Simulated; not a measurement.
A barrier at the coupled-cluster level

Start structure (GeSiH₅F, closed shell), relaxed at PBE0-D4/def2-TZVP:

```tsv
atom	x (Å)	y (Å)	z (Å)
Si1	-0.1236	0.3573	1.1705
Ge2	0.0966	-0.2394	-1.1279
F3	0.4661	-1.9508	-1.1654
H4	-1.1959	-0.0821	-1.9487
H5	1.2696	0.4479	-1.8496
H6	-1.2245	-0.4263	1.7851
H7	-0.4395	1.8079	1.2554
H8	1.1514	0.0856	1.8806
```

The step: GeSiH₅F ([F][GeH2][SiH3]) → SiH₃F ([F][SiH3]) + GeH₂; bonds formed: Si1–F3; bonds broken: Si1–Ge2, Ge2–F3. Computed with an electronic-structure code (basis: def2-TZVPP and def2-QZVPP); correlated methods freeze the cores. Filled d shells of the heavier atoms are correlated. The def2 sets are not built for correlating such inner shells, so the correlated values are less sure here. Extrapolation: Hartree–Fock as exp(−7.88 √X), correlation as X^−2.97. Energies below are by CCSD(T) at an estimated basis limit (MP2 extrapolated from triple and quadruple zeta, plus CCSD(T) − MP2 in triple zeta).

Problem. What are the electronic barrier and the energy of the step, from the start structure to the end structure? (Judge from chemistry; the value comes from the calculation.)

Solution. The calculation gives: Barrier 33.94 kcal/mol; step energy 19.43 kcal/mol (uphill); reverse barrier, their difference, 14.51 kcal/mol. Barrier and step energy count from the start structure, the reverse barrier from the end structure.

The saddle point: One imaginary mode of 288i cm⁻¹.
| pair | start (Å) | saddle (Å) | end (Å) |
| --- | --- | --- | --- |
| Si1–F3 | 3.34 | 1.84 | 1.63 |
| Si1–Ge2 | 2.38 | 2.52 | 3.39 |
| Ge2–F3 | 1.75 | 2.00 | 2.37 |

Zero-point energy (harmonic, PBE0-D4): ZPE is 26.75 kcal/mol at the start and 26.23 kcal/mol at the saddle, so the barrier goes from 33.94 to 33.43 kcal/mol.

First-order rate constant out of the start structure at 698 K by transition-state theory, with harmonic vibrational free energies alone and no tunnelling: ΔA‡ = 35.81 kcal/mol, so k = (kB T/h) exp(−ΔA‡/kB T) ≈ 10^2 s⁻¹ (an order of magnitude at best: rotation, the number of equivalent paths and anharmonicity are left out).

The T1 diagnostic stays at or below 0.014.

Losses and insertions of silylenes and their heavier kin drive the gas-phase chemistry of silicon and germanium vapour deposition.

Labels in which every atom is bracketed show which atoms are joined, not bond orders.

For scale, one of the runs: CCSD(T)/def2-TZVPP, 191 basis functions (an equivalent command: `dft run in.yaml --threads 4`). The run took 41 s on 4 CPU threads (shared host), with 2 GiB of host memory at its peak.
